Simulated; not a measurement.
Basis sets compared for Ta(NMe)(OiPr)3 (C₁₀H₂₄NO₃Ta). Charge 0, multiplicity 1. Geometry r2SCAN-D4/def2-SVP. The program on 2 threads of AMD EPYC 7R13 on a shared host and a share (18 GiB) of an NVIDIA H100 80GB HBM3; times are rough, and most runs start from earlier orbitals.

```xyz
39

Ta    0.180    0.192    0.038
N     1.091   -0.774   -1.164
C     1.888   -1.510   -2.078
H     1.688   -1.216   -3.128
H     2.972   -1.363   -1.899
H     1.693   -2.599   -2.008
O     1.458    1.010    1.231
C     1.546    1.736    2.441
C     1.750    0.765    3.596
C     0.312    2.613    2.628
H     2.438    2.389    2.362
H     0.871    0.106    3.696
H     1.893    1.303    4.547
H     2.634    0.135    3.413
H     0.183    3.292    1.771
H    -0.594    1.988    2.715
H     0.390    3.223    3.542
O    -1.014   -0.971    0.985
C    -1.377   -2.343    1.060
C    -0.174   -3.175    1.478
C    -1.965   -2.790   -0.271
H    -2.157   -2.415    1.843
H     0.616   -3.106    0.712
H    -0.449   -4.235    1.603
H     0.237   -2.809    2.432
H    -2.826   -2.161   -0.542
H    -1.204   -2.698   -1.064
H    -2.301   -3.838   -0.224
O    -0.869    1.503   -0.890
C    -1.132    1.967   -2.206
C    -1.751    0.847   -3.031
C     0.144    2.516   -2.829
H    -1.867    2.789   -2.104
H    -1.037    0.010   -3.116
H    -2.010    1.195   -4.043
H    -2.666    0.472   -2.546
H     0.575    3.304   -2.193
H     0.888    1.709   -2.934
H    -0.054    2.942   -3.825
```

In the def2 sets Ta takes a core potential; there is no spin–orbit coupling. Single mean-field runs in def2-TZVP are fitted with def2-universal-jkfit.

Binding counts from free atoms (Ta quartet, N quartet, C triplet, H doublet, O triplet) in the same basis, without a counterpoise term.

| level | functions | energy (Eh) | HOMO (eV) | LUMO (eV) | binding per atom (eV) | wall time |
| --- | --- | --- | --- | --- | --- | --- |
| PBE-D4/def2-SVP | 348 | -731.8804 | -5.02 | -0.50 | 4.42 | 2.5 s |
| PBE0-D4/def2-SVP | 348 | -731.9009 | -6.36 | 0.35 | 4.34 | 2.7 s |

(1) Estimate the rows for PBE-D4/def2-TZVP (with forces), PBE0-D4/def2-TZVP.

Answers

(1) 
```
                         level  functions  energy (Eh)  HOMO (eV)  LUMO (eV)  binding per atom (eV)  wall time
PBE-D4/def2-TZVP (with forces)        618    -732.6452      -5.12      -0.60                   4.38      4.1 s
             PBE0-D4/def2-TZVP        618    -732.6561      -6.40       0.29                   4.29      3.5 s
```
